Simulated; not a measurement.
Trend from Ac3+ to Lr3+: ionisation energy by Delta-SCF between NIST ground configurations, and size. All-electron calculation, scalar-relativistic Kohn-Sham, PBEsol, spin-polarised, spherical densities, finite nucleus; open shells are filled with parallel spins first (spin-orbit coupling, left out, can overturn this in heavy ions); Fermi nuclear charge, rms radius of each element as measured or else 0.836 A^(1/3) + 0.57 fm. Program: a radial shooting solver on a logarithmic mesh with Libxc functionals.

species,configuration,IE (eV),NIST (eV),kind,-e(HOMO) (eV),outermost,<r> outermost (bohr)
Ac3+,[Rn],46.662,45,semi-emp.,41.295 (6p),6p,1.92
Th3+,[Rn] 5f1,29.476,28.65,exp.,22.990 (5f),6p,1.87
Pa3+,[Rn] 5f2,31.488,30.9,semi-emp.,24.796 (5f),6p,1.83
U3+,[Rn] 5f3,33.361,37,exp.,26.467 (5f),6p,1.79
Np3+,[Rn] 5f4,35.123,33.8,semi-emp.,28.032 (5f),6p,1.76
Pu3+,[Rn] 5f5,36.796,35.0,semi-emp.,29.513 (5f),6p,1.72
Am3+,[Rn] 5f6,38.392,36.8,semi-emp.,30.923 (5f),6p,1.70
Cm3+,[Rn] 5f7,39.920,37.7,semi-emp.,32.272 (5f),6p,1.67
Bk3+,[Rn] 5f8,37.291,36.0,semi-emp.,29.746 (5f),6p,1.64
Cf3+,[Rn] 5f9,38.935,37.7,semi-emp.,31.206 (5f),6p,1.61
Es3+,[Rn] 5f10,40.503,38.8,semi-emp.,32.596 (5f),6p,1.58
Fm3+,[Rn] 5f11,42.005,39.3,semi-emp.,33.926 (5f),6p,1.55
Md3+,[Rn] 5f12,43.448,40.0,semi-emp.,35.201 (5f),6p,1.53
No3+,[Rn] 5f13,44.837,41.5,semi-emp.,36.426 (5f),6p,1.51
Lr3+,[Rn] 5f14,46.177,43.6,semi-emp.,37.607 (5f),6p,1.48

Reference values: NIST Atomic Spectra Database (exp. = measured, semi-emp. = semi-empirical, theory = theoretical value adopted there). Open shells are spherical and high-spin; term and fine-structure splittings are not resolved. Spin-orbit splitting is averaged out at the scalar-relativistic level.

Cost: 30 timed runs behind this needed 0.29 to 0.36 s of wall time each (median 0.34 s), on one thread (processor not recorded).
